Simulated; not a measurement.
Reactions of CH9ClN2Si2, SMILES `N[SiH2]C[SiH](N)Cl`.

Calculated with an electronic-structure code (gas phase, PBE0-D4/def2-TZVP geometries, no zero-point term in ΔE). CBS: MP2 limit from def2 TZ/QZ plus the TZ coupled-cluster correction, frozen cores. This one scheme is used for every species. def2 core potentials past Kr. For In outer-core shells are correlated without core-valence functions, which leaves a few kJ/mol of doubt a bond. One conformer a species, not always the lowest. Close contacts that the SMILES don't draw, and that count in the energies: In···N 2.39 Å in `N[SiH2][NH][InH2]`.

Q: Order these by ΔE at CCSD(T)/CBS, lowest first. (Estimate.)
A. `N[SiH2]C[SiH](N)Cl` → `C[SiH](N)Cl` + `N[SiH]`
B. `N[SiH2]C[SiH](N)Cl` + `[NH2][InH2]` → `N[SiH2][NH][InH2]` + `C[SiH](N)Cl`
C. `N[SiH2]C[SiH](N)Cl` + NH₃ → `N[SiH](N)Cl` + `C[SiH2]N`
D. `N[SiH2]C[SiH](N)Cl` + `C=N` → `C=N[SiH](N)Cl` + `C[SiH2]N`
E. `N[SiH2]C[SiH](N)Cl` + `NBCl` → `N[SiH](N)Cl` + `N[SiH2]CBCl`
F. `N[SiH2]C[SiH](N)Cl` + `O[SiH3]` → `N[SiH2]O[SiH3]` + `C[SiH](N)Cl`
G. `N[SiH2]C[SiH](N)Cl` + HCl → `N[SiH](Cl)CCl` + `N[SiH3]`
H. `N[SiH2]C[SiH](N)Cl` + `N[SiH3]` → `N[SiH](Cl)N[SiH3]` + `C[SiH2]N`

A: F (-108.6 kJ/mol), B (-83.4 kJ/mol), H (-54.5 kJ/mol), C (-41.3 kJ/mol), D (-22.8 kJ/mol), E (+66.5 kJ/mol), G (+98.7 kJ/mol), A (+174.4 kJ/mol).

Largest T1 diagnostic: 0.016, for `[NH2][InH2]`.

Wall-clock times of runs on species here: PBE0-D4/def2-TZVP vibrational analysis (15 runs), 1.5 s to 4.5 min each. They ran on 2 to 4 threads of AMD EPYC 7R13 or Arm Neoverse V2 (where recorded), plus one NVIDIA H100 GPU for one of the runs. Some shared hosts and GPUs; development build.
